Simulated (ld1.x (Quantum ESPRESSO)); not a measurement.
## Logarithmic derivatives: Ag, TM

ld1.x (Quantum ESPRESSO) 7.5 input, shortened:

```
&input
   title='Ag', zed=47., rel=1, dft='PBE', iswitch=3,
   config='[Kr] 4d10 4f-2 5s0.5 5p0'
 /
 &inputp
   pseudotype=2, tm=.true., lloc=2,
   nlcc=.true., new_core_ps=.true., rcore=1.10
 /
4
4S  1  0   2.00   0.00  1.25  1.25  0.0
4P  2  1   6.00   0.00  1.40  1.40  0.0
4F  4  3  -2.00  -0.10  1.50  1.50  0.0
4D  3  2  10.00   0.00  1.10  1.10  0.0
 &test
   configts(1)='4s2 4p6 4d10 5s0.5 5p0'
 /
```

Occupied shells without a wave of their own: 5s. They enter only through the test configuration that unscreens the potential, and ld1.x also counts them in the model core charge.

The phase is arctan(r·u′/u) with u = r·R(r), unwrapped; energies in Ry, scanned from -9 to 5 Ry. A pole is an energy at which the radial function vanishes at the test radius. The pseudo phase is shifted by a multiple of π to meet the all-electron one at the reference energy, and phase errors are pseudo minus all-electron; the curves can meet again beyond the range given. Levels narrower than the energy grid can be missing from the lists of poles.

Task: For each channel, where are the poles, and over which energies does the pseudopotential scatter like the atom?

Result:

| channel | radius (bohr) | reference energy (Ry) | poles, all-electron | poles, pseudo | unbroken range about the reference energy with phases within 0.05 rad | phase error 1 Ry above the reference energy (rad) |
| --- | --- | --- | --- | --- | --- | --- |
| s | 1.66 | -7.27 | -6.74 | -6.74 | below 0.1 | -0.001 |
| p | 1.66 | -4.59 | -3.72 | -3.72 | below 2.6 | -0.000 |
| d | 1.66 | -0.84 | 1.07 | 1.06 | the whole range | -0.000 |
| f | 1.66 | -0.10 | none | none | the whole range | +0.000 |

ld1.x takes every shell without a wave as core, so the model core holds the 5s electrons as well and exchange and correlation see them twice. This cancels in the reference configuration, but the file is broken for other ones, and its errors say nothing about a proper core correction.

Phases in the f channel:

| E (Ry) | all-electron | pseudo |
| --- | --- | --- |
| -9.00 | 1.388 | 1.388 |
| -8.52 | 1.384 | 1.384 |
| -8.04 | 1.380 | 1.380 |
| -7.56 | 1.375 | 1.375 |
| -7.08 | 1.370 | 1.370 |
| -6.60 | 1.364 | 1.364 |
| -6.12 | 1.358 | 1.358 |
| -5.64 | 1.352 | 1.352 |
| -5.16 | 1.344 | 1.345 |
| -4.68 | 1.337 | 1.337 |
| -4.20 | 1.328 | 1.328 |
| -3.72 | 1.318 | 1.318 |
| -3.24 | 1.306 | 1.306 |
| -2.76 | 1.294 | 1.294 |
| -2.28 | 1.279 | 1.279 |
| -1.80 | 1.261 | 1.261 |
| -1.32 | 1.240 | 1.240 |
| -0.84 | 1.215 | 1.215 |
| -0.36 | 1.183 | 1.183 |
| 0.12 | 1.143 | 1.143 |
| 0.60 | 1.088 | 1.088 |
| 1.08 | 1.010 | 1.010 |
| 1.56 | 0.892 | 0.893 |
| 2.04 | 0.697 | 0.701 |
| 2.52 | 0.349 | 0.362 |
| 3.00 | -0.206 | -0.176 |
| 3.48 | -0.749 | -0.715 |
| 3.96 | -1.085 | -1.056 |
| 4.44 | -1.277 | -1.252 |
| 4.92 | -1.395 | -1.372 |

Time and hardware: the calculation behind this took 4.7 s of wall time on one thread (processor not recorded).
